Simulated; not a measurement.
Species: the berkelium ion Bk19+. Configuration: [Xe] 4f14 5d10. Method: scalar-relativistic Kohn-Sham, BLYP, spin-unpolarised, spherical densities, finite nucleus; Fermi nuclear charge, rms radius 5.82 fm (estimated from 0.836 A^(1/3) + 0.57 fm); computed with a radial shooting solver on a logarithmic mesh with Libxc functionals.

Normalised radial functions P(r) = r R(r), r in bohr:

```
   r/bohr * 4s (the largest magnitude, 2.19, reaches the edge; | marks zero)
0.0006843                             |  *
0.0007903                             |   *
0.0009054                             |   *
 0.001046                             |   *
 0.001208                             |    *
 0.001384                             |    *
 0.001598                             |     *
 0.001845                             |     *
 0.002114                             |     *
 0.002442                             |      *
 0.002797                             |      *
  0.00323                             |      *
 0.003731                             |       *
 0.004274                             |       *
 0.004936                             |       *
 0.005701                             |      *
 0.006531                             |      *
 0.007543                             |     *
 0.008642                             |    *
 0.009981                             |   *
  0.01153                             |  *
  0.01321                             |*
  0.01525                            *|
  0.01747                         *   |
  0.02018                       *     |
   0.0233                     *       |
   0.0267                   *         |
  0.03083                  *          |
  0.03561                  *          |
   0.0408                   *         |
  0.04712                      *      |
  0.05398                          *  |
  0.06234                             | *
    0.072                             |       *
  0.08249                             |            *
  0.09526                             |               *
     0.11                             |               *
    0.126                             |            *
   0.1456                             |     *
   0.1668                          *  |
   0.1926                *            |
   0.2224       *                     |
   0.2548   *                         |
   0.2943  *                          |
   0.3372     *                       |
   0.3894          *                  |
   0.4497                 *           |
   0.5152                      *      |
    0.595                         *   |
   0.6872                           * |
   0.7873                            *|
   0.9093                             *
    1.042                             *
    1.203                             *
    1.389                             *
    1.592                             *
    1.838                             *
    2.123                             *
    2.432                             *
    2.809                             *
    3.218                             *
    3.717                             *
```

4s: eigenvalue -2092.5 eV, 3 radial nodes at r = 0.0140, 0.0591, 0.159 bohr, <r> = 0.293 bohr, 90 % of the charge inside 0.419 bohr.

Time and hardware: the calculation behind this took 0.11 s (wall time) on one thread (processor not recorded).
